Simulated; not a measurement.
The numbers below are computed, except where a source is named.
Species: Bi. Configuration: [Xe] 4f14 5d10 6s1 6p4 (not the ground configuration).

Code: a radial shooting solver on a logarithmic mesh with Libxc functionals. Model: scalar-relativistic Kohn-Sham, r2SCAN, spin-polarised, spherical densities, finite nucleus; open shells are filled with parallel spins first (spin-orbit coupling, left out, can overturn this in heavy ions); meta-GGA in the generalised Kohn-Sham scheme; Fermi nuclear charge, rms radius 5.5211 fm.

Energy parts (hartree):
part                       energy
total                 -21526.4970
kinetic                24399.6568
electron-nucleus      -53789.2609
Hartree                 8258.2269
exchange-correlation    -395.1198

Orbitals (lengths in bohr, moments of r in powers of bohr; r(max) is where P^2 peaks; r(90%) holds 90 % of the orbital's charge):
\begin{tabular}{lrrrrrr}
orbital & occ. & eigenvalue (hartree) & <r^2> & <r^4> & r(90%) & r(max) \\ \hline
1s up & 1 & -3334.241 & 0.0003464 & 3.333e-07 & 0.0290 & 0.009660 \\
1s down & 1 & -3334.238 & 0.0003464 & 3.333e-07 & 0.0290 & 0.009660 \\
2s up & 1 & -600.2724 & 0.005244 & 0.00004783 & 0.103 & 0.05618 \\
2s down & 1 & -600.2722 & 0.005244 & 0.00004783 & 0.103 & 0.05618 \\
2p up & 3 & -513.5440 & 0.004487 & 0.00004003 & 0.0989 & 0.04691 \\
2p down & 3 & -513.5429 & 0.004487 & 0.00004003 & 0.0989 & 0.04691 \\
3s up & 1 & -145.3943 & 0.03365 & 0.001707 & 0.252 & 0.1583 \\
3s down & 1 & -145.3931 & 0.03365 & 0.001707 & 0.252 & 0.1583 \\
3p up & 3 & -120.5108 & 0.03498 & 0.001919 & 0.260 & 0.1587 \\
3p down & 3 & -120.5094 & 0.03498 & 0.001919 & 0.260 & 0.1587 \\
3d up & 5 & -95.42807 & 0.02904 & 0.001477 & 0.244 & 0.1296 \\
3d down & 5 & -95.42680 & 0.02904 & 0.001477 & 0.244 & 0.1296 \\
4s up & 1 & -33.68617 & 0.1603 & 0.03694 & 0.540 & 0.3558 \\
4s down & 1 & -33.68301 & 0.1603 & 0.03693 & 0.539 & 0.3558 \\
4p up & 3 & -25.49881 & 0.1837 & 0.04967 & 0.582 & 0.3757 \\
4p down & 3 & -25.49542 & 0.1837 & 0.04965 & 0.582 & 0.3757 \\
4d up & 5 & -16.08128 & 0.2057 & 0.06644 & 0.628 & 0.3814 \\
4d down & 5 & -16.07736 & 0.2057 & 0.06639 & 0.628 & 0.3814 \\
5s up & 1 & -5.96906 & 0.7781 & 0.8692 & 1.19 & 0.7717 \\
5s down & 1 & -5.96137 & 0.7785 & 0.8680 & 1.19 & 0.7721 \\
4f up & 7 & -5.73147 & 0.2323 & 0.1044 & 0.698 & 0.3430 \\
4f down & 7 & -5.72717 & 0.2322 & 0.1043 & 0.697 & 0.3430 \\
5p up & 3 & -3.67229 & 1.017 & 1.535 & 1.37 & 0.8601 \\
5p down & 3 & -3.66619 & 1.012 & 1.510 & 1.36 & 0.8607 \\
5d up & 5 & -1.08722 & 1.778 & 5.414 & 1.87 & 1.032 \\
5d down & 5 & -1.06546 & 1.708 & 4.867 & 1.82 & 1.029 \\
6s up & 1 & -0.62835 & 5.297 & 43.12 & 3.16 & 1.877 \\
6s down & 0 & -0.51218 & 5.322 & 45.10 & 3.18 & 1.851 \\
6p up & 3 & -0.23376 & 9.350 & 142.4 & 4.26 & 2.386 \\
6p down & 1 & -0.14099 & 11.72 & 244.8 & 4.87 & 2.497 \\
\end{tabular}

The highest occupied level is 6p down at -3.837 eV. The configuration is held as typed, so some empty levels lie below it. Spin moment in Bohr magnetons: 3. The spin density at the nucleus is 332.4 e/bohr^3 (1s 0.5, 2s 1.3, 3s 1.0, 4s 0.6, 5s 5.3, 6s 323.6). Summed over all electrons, <r^2> = 77.48 bohr^2, which gives a Langevin (diamagnetic) susceptibility term of -61.4 x 10^-6 cm^3/mol. The density falls to 0.001 e/bohr^3 at r = 4.83 bohr. The electron density at the nucleus is 3.212e+06 e/bohr^3 (large components only).

Time and hardware: the calculation behind this took 0.37 s of wall time on one thread (processor not recorded).
